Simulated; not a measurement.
Ce2+, configuration [Kr] 4d10 4f2 5s1.5 5p6 6p0.5 (fractional occupations, a model configuration).

All-electron calculation, scalar-relativistic Kohn-Sham, PBE, spin-polarised, spherical densities, point nucleus; open shells are filled with parallel spins first (spin-orbit coupling, left out, can overturn this in heavy ions). Program: a radial shooting solver on a logarithmic mesh with Libxc functionals.

Energy parts (eV):
part                      energy
total                 -241069.85
kinetic                255521.03
electron-nucleus      -583415.90
Hartree                 92515.27
exchange-correlation    -5690.26

Orbitals (lengths in bohr, moments of r in powers of bohr):
| orbital | occ. | eigenvalue (eV) | <r^2> | <1/r> | <r^4> |
|---|---|---|---|---|---|
| 1s up | 1 | -40281.60 | 0.0008207 | 63.35 | 1.775e-06 |
| 1s down | 1 | -40281.55 | 0.0008207 | 63.35 | 1.775e-06 |
| 2s up | 1 | -6457.571 | 0.01306 | 14.60 | 0.0002929 |
| 2s down | 1 | -6457.542 | 0.01306 | 14.60 | 0.0002929 |
| 2p up | 3 | -5784.284 | 0.01041 | 13.83 | 0.0002145 |
| 2p down | 3 | -5784.253 | 0.01041 | 13.83 | 0.0002144 |
| 3s up | 1 | -1397.121 | 0.08870 | 5.301 | 0.01191 |
| 3s down | 1 | -1396.632 | 0.08865 | 5.302 | 0.01189 |
| 3p up | 3 | -1183.012 | 0.08873 | 5.019 | 0.01244 |
| 3p down | 3 | -1182.522 | 0.08868 | 5.020 | 0.01243 |
| 3d up | 5 | -879.0016 | 0.07579 | 4.761 | 0.01034 |
| 3d down | 5 | -878.6142 | 0.07573 | 4.762 | 0.01032 |
| 4s up | 1 | -290.5868 | 0.4603 | 2.205 | 0.3085 |
| 4s down | 1 | -289.1542 | 0.4598 | 2.206 | 0.3077 |
| 4p up | 3 | -220.9062 | 0.5212 | 2.032 | 0.4070 |
| 4p down | 3 | -219.4412 | 0.5204 | 2.033 | 0.4057 |
| 4d up | 5 | -120.7237 | 0.6520 | 1.766 | 0.6955 |
| 4d down | 5 | -119.1873 | 0.6506 | 1.768 | 0.6929 |
| 5s up | 1 | -53.6871 | 2.615 | 0.8649 | 9.993 |
| 5s down | 0.5 | -52.1830 | 2.649 | 0.8585 | 10.28 |
| 5p up | 3 | -36.4931 | 3.496 | 0.7407 | 18.46 |
| 5p down | 3 | -35.2322 | 3.562 | 0.7324 | 19.20 |
| 4f up | 2 | -16.8270 | 1.787 | 1.160 | 8.886 |
| 4f down | 0 | -15.2910 | 1.871 | 1.150 | 9.987 |
| 6p up | 0.5 | -10.8299 | 22.09 | 0.2843 | 695.4 |

The highest occupied level is 6p up at -10.830 eV. The configuration is held as typed, so some empty levels lie below it. The density falls to 0.001 e/bohr^3 at r = 4.08 bohr.

The calculation behind this took 0.3 s (wall time) on one thread (processor not recorded).
